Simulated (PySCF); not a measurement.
**Atomic charges by several schemes**

Compound: C5H3F2S2 (charge -1).
Z-matrix (Å and degrees, GFN2-xTB geometry), rows numbered from 1:
```
F 
C   1  1.3810
F   2  1.3810  1  102.72
C   2  1.4640  1  113.54  3   122.98
C   4  1.3712  2  129.16  1   -58.57
C   5  1.3926  4  113.85  2  -179.86
C   6  1.3838  5  114.90  4     0.02
S   7  1.6673  6  128.42  5   179.93
S   4  1.7503  2  119.85  1   121.61
H   2  1.0993  1  106.87  3  -112.26
H   5  1.0785  4  122.27  2     0.16
H   6  1.0765  5  124.18  4  -179.98
```

Density: PBE0/pcSseg-1 (PySCF); schemes: Mulliken, IAO, Hirshfeld and ESP-fitted. The structure is a single GFN2-xTB conformer in the gas phase; no vibrational or solvent corrections. The pcSseg-1 basis has no diffuse functions, a weakness for an anion.

**Question.** Give the atomic charges in each scheme.

**Answer.** In e:

```
atom                  environment  Mulliken     IAO  Hirshfeld  ESP-fitted
  F1      fluorine of a CF2 group    -0.338  -0.338     -0.154      -0.249
  C2                  CHF2 carbon    +0.629  +0.422     +0.114      +0.274
  F3      fluorine of a CF2 group    -0.338  -0.338     -0.154      -0.251
  C4  substituted aromatic carbon    -0.562  -0.274     -0.119      -0.159
  C5           aromatic CH carbon    +0.030  -0.165     -0.092      -0.116
  C6           aromatic CH carbon    -0.015  -0.258     -0.134      -0.304
  C7  substituted aromatic carbon    -0.369  -0.199     -0.056      +0.132
  S8              thiolate sulfur    -0.413  -0.462     -0.487      -0.594
  S9        thiophene-type sulfur    +0.225  +0.198     -0.004      -0.132
 H10             methine hydrogen    +0.066  +0.130     +0.028      +0.115
 H11            aromatic hydrogen    +0.049  +0.141     +0.035      +0.154
 H12            aromatic hydrogen    +0.038  +0.142     +0.024      +0.132
```

Mean size of the charges over all atoms: Mulliken 0.256 e, IAO 0.255 e, ESP-fitted 0.218 e, Hirshfeld 0.117 e. Each set sums to the total charge, -1, to within 0.001 e. The Hirshfeld scheme divides the density at each point in proportion to the densities of the neutral, spherically averaged free atoms. The IAO scheme counts the electrons in orthogonalised intrinsic atomic orbitals, a minimal basis polarised so that it spans the occupied orbitals exactly.

Lowest charge. The schemes don't all agree: Mulliken C4 (-0.562); IAO S8 (-0.462); Hirshfeld S8 (-0.487); ESP-fitted S8 (-0.594).

Highest charge. All schemes agree: Mulliken C2 (+0.629); IAO C2 (+0.422); Hirshfeld C2 (+0.114); ESP-fitted C2 (+0.274).

**Question.** How many electrons does the Hirshfeld scheme count on C6?

**Answer.** Z − q = 6 − (-0.134) = 6.134.

**Question.** Sum the charges by element.

**Answer.** 
```tsv
element	atoms	Mulliken	IAO	Hirshfeld	ESP-fitted
F	2	-0.677	-0.675	-0.309	-0.500
C	5	-0.288	-0.474	-0.287	-0.174
S	2	-0.188	-0.264	-0.491	-0.726
H	3	+0.153	+0.413	+0.087	+0.400
```

Timing: the PBE0/pcSseg-1 NMR shielding run behind this (12 atoms in its input) took 28 s on one thread of Arm Neoverse V2, with a peak memory of 0.81 GiB. The host was shared, so the time is rough.
